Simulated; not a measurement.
`F[B]([AlH2])[SiH3]` + `CCNC` → `CC[N](C)[AlH2]` + `FB[SiH3]` at 298.15 K and 1 bar (cleavage of the Al–B bond).

Isolated molecules relaxed with PBE0-D4/def2-TZVP; ΔE leaves out vibrations. CCSD(T)/CBS adds triple-zeta CCSD(T) − MP2 to the extrapolated MP2 energy (def2 sets, frozen cores). One conformer a species, not always the lowest.

```json
{"species": "`F[B]([AlH2])[SiH3]`", "CCSD(T)/CBS energy (Eh)": "-658.67346", "H − E (kJ/mol)": "136.7", "S (J/(mol·K))": "367.7"}
{"species": "`CCNC`", "CCSD(T)/CBS energy (Eh)": "-174.26710", "H − E (kJ/mol)": "335.0", "S (J/(mol·K))": "303.0"}
{"species": "`CC[N](C)[AlH2]`", "CCSD(T)/CBS energy (Eh)": "-416.90182", "H − E (kJ/mol)": "349.0", "S (J/(mol·K))": "347.1"}
{"species": "`FB[SiH3]`", "CCSD(T)/CBS energy (Eh)": "-416.08982", "H − E (kJ/mol)": "118.1", "S (J/(mol·K))": "297.3"}
```

H − E and S are ideal-gas, rigid-rotor, harmonic terms from PBE0-D4/def2-TZVP, for one conformer and one mirror image of each species. 1 Eh = 2625.50 kJ/mol, R = 8.31446 J/(mol·K).

Problem. By hand: ΔE, ΔH, ΔS and ΔG.

Solution. ΔE = (-416.90182) + (-416.08982) − (-658.67346) − (-174.26710) = -0.05108 Eh = -134.1 kJ/mol. Δ(H − E) = 349.0 + 118.1 − 136.7 − 335.0 = -4.6, so ΔH = -138.7 kJ/mol. ΔS = 347.1 + 297.3 − 367.7 − 303.0 = -26.3 J/(mol·K). ΔG = -138.7 − 298.15 × (-26.3)/1000 = -130.9 kJ/mol.

Problem. By hand: the equilibrium constant, and the temperature at which ΔG would vanish if ΔH and ΔS stayed fixed.

Solution. log₁₀ K = −ΔG/(RT ln 10) = 22.9. ΔG = 0 at ΔH/ΔS = 5274 K, far beyond where these terms or the molecules hold.

ΔH outweighs TΔS. A doubt of 5 kJ/mol in ΔE shifts log₁₀ K by 0.9 here. Other conformers and mirror images would add mixing entropy, several J/(mol·K) or more a flexible species. Modes under 60 cm⁻¹, often nearly free rotors, make the harmonic entropy too high. These are equilibria of isolated gas molecules and say nothing of rates. Largest T1 diagnostic: 0.015 (customary marks: 0.02 for closed shells, 0.045 for open ones).

Wall times of runs on species here (7 to 15 atoms): PBE0-D4/def2-TZVP relaxation (4 runs), 7.5 to 95 s each; PBE0-D4/def2-TZVP vibrational analysis (4 runs), 35 s to 3 min each. They ran on 2 to 4 threads of Arm Neoverse V1 (where recorded). Some hosts were shared with other jobs. The program was a development build.
